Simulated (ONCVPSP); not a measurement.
## Pseudopotential generation for Ca: ONCV, PBE, fully relativistic.

ONCVPSP 4.0.1 was run on this input:

```
# ATOM AND REFERENCE CONFIGURATION
# atsym  z   nc   nv     iexc    psfile
  Ca 20.00    5    1        4      upf
#
#   n    l    f
    1    0    2.00
    2    0    2.00
    2    1    6.00
    3    0    2.00
    3    1    6.00
    4    0    2.00
#
# PSEUDOPOTENTIAL AND OPTIMIZATION
# lmax
    2
#
#   l,   rc,      ep,       ncon, nbas, qcut
    0    2.60    0.00    4    8    2.20
    1    2.65    0.07    4    7    2.70
    2    2.55    0.37    4    9    4.00
#
# LOCAL POTENTIAL
# lloc, lpopt,  rc(5),   dvloc0
    4    3    2.00    2.00
#
# VANDERBILT-KLEINMAN-BYLANDER PROJECTORs
# l, nproj, debl
    0    2    2.20
    1    2    0.80
    2    2    3.80
#
# MODEL CORE CHARGE
# icmod, fcfact, rcfact
    0    0.00    0.00
#
# LOG DERIVATIVE ANALYSIS
# epsh1, epsh2, depsh
   -2.00    5.00    0.02
#
# OUTPUT GRID
# rlmax, drl
    6.00    0.01
#
# TEST CONFIGURATIONS
# ncnf
    4
# nvcnf
#   n    l    f
    1
    4    0    1.00
#
    1
    4    0    1.50
#
    2
    4    0    1.00
    4    1    1.00
#
    2
    4    0    1.00
    3    2    1.00
#
```

Command:

```bash
oncvpspr.x < Ca.dat > Ca.out
```

Output (shortened: citation, most of the input echo, consistency checks and plot data are left out):

```
ONCVPSP  (Optimized Norm-Conservinng Vanderbilt PSeudopotential)
relativistic version 4.0.1

#   n    l    f        energy (Ha)
    1    0    2.00    -1.4511737D+02
    2    0    2.00    -1.5225035D+01
    2    1    6.00    -1.2253468D+01    -1.2388959D+01
    3    0    2.00    -1.7303870D+00
    3    1    6.00    -1.0244593D+00    -1.0385584D+00
    4    0    2.00    -1.3840621D-01

Reference configufation results
  iterations    22
  all-electron total energy (Ha)   -6.80329684D+02

Begin loop to  construct optimized pseudo wave functions
and semi-local pseudopoentials for all angular momenta

   Wellstate for l =  0  n =  6 kap= -1
     eigenvalue =   2.0616
     asymptotic potential =   2.5616
     half-point radius =  4.5275

Calculating optimized projector #   1

 for l=   0

    Fraction of norm inside rc  0.153078
    Optimizing pswf for qcut=   2.20 a_B^-1,  ecut=   2.41 Ha

optimize: ERROR ps0norm > uunorm, code will stop
```

The run stopped because the continuity conditions at rc already need more norm inside rc than the all-electron wave has, so norm conservation cannot be met.

The run took about 0.67 s on one core of a shared server CPU.
